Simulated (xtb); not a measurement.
C₅H₇O₂, doublet, geometry from GFN2-xTB, atoms displaced at random by about 0.06 Å a coordinate; GFN2-xTB in xtb.

A correct input:

Here is a job for xtb.
```
$ xtb mol.xyz --gfn 2 --chrg 0 --uhf 1 --ohess --json

# file mol.xyz
14

C      2.52671034    -0.13513891     0.17842822
C      1.21682609     0.39376197     0.27226142
O      0.92431010     1.41341288     1.08281789
C      0.30461749    -0.52612312    -0.32344068
C     -1.06072746    -0.42418296    -0.36800813
C     -1.77448173     0.69778036     0.38864616
O     -1.92538478    -1.23583980    -1.02891141
H      3.51557004     0.49974144     0.78961866
H      2.82342858    -0.93314873    -0.30456838
H      0.70358473    -1.35634163    -0.82279689
H     -1.31144033     0.75166435     1.32610945
H     -2.78032199     0.53309991     0.23928770
H     -1.48088317     1.71942993    -0.15133619
H     -1.32178371    -1.90948383    -1.44097598
```

The optimisation converges to -22.30537 Eh, at a structure with one small imaginary frequency (20i cm⁻¹), so not a confirmed minimum.

Edit:
```diff
-$ xtb mol.xyz --gfn 2 --chrg 0 --uhf 1 --ohess --json
+$ xtb mol.xyz --gfn 2 --chrg 0 --uhf 1 --ohess --gnf2 --json
```

Q: What does the program do after this edit?

A: An option is misspelt. The program ignores the option; the run is otherwise unchanged.

Edit:
```diff
-$ xtb mol.xyz --gfn 2 --chrg 0 --uhf 1 --ohess --json
+$ xtb mol.xyz --gfn 2 --chrg 0 --uhf 1 --ohess --alpb acetnoe --json
```

Q: What happens when this is run?

A: The solvent name is misspelt. The program stops before any SCF cycle: `-1- solv_model_loadInternalParam: solvent: 'acetnoe' is not parametrized`.

Edit:
```diff
-$ xtb mol.xyz --gfn 2 --chrg 0 --uhf 1 --ohess --json
+$ xtb mol.xyz --gfn 3 --chrg 0 --uhf 1 --ohess --json
```

Q: What does the program do after this edit?

A: --gfn 3 names no method. The program accepts it and gives the same energy as the correct input, -22.30537 Eh, so here the slip does no harm.
